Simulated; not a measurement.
TiMeF3 (CH₃F₃Ti). The state is a singlet with charge 0. Geometry relaxed at r2SCAN-D4/def2-SVP.

```csv
atom,x (Å),y (Å),z (Å)
Ti1,0.6024,0.2107,0.7290
C2,-0.6653,-0.2327,-0.8050
H3,-0.2466,0.1611,-1.7470
H4,-1.6470,0.2321,-0.6102
H5,-0.7789,-1.3280,-0.8766
F6,-0.1315,-0.4162,2.1780
F7,0.7521,1.9449,0.7652
F8,2.1147,-0.5720,0.3665
```

(1) Estimate the harmonic wavenumbers at RKS r2SCAN-D4/def2-SVP (unscaled). Is this a minimum?

Answers

(1) 102, 162, 162, 197, 198, 198, 522, 522, 562, 740, 836, 836, 1122, 1379, 1379, 3013, 3140, 3140 cm⁻¹. Yes, no mode is imaginary beyond noise. Zero-point energy 108.9 kJ/mol. It took 53 s on 4 threads of Arm Neoverse V2 on a shared host.
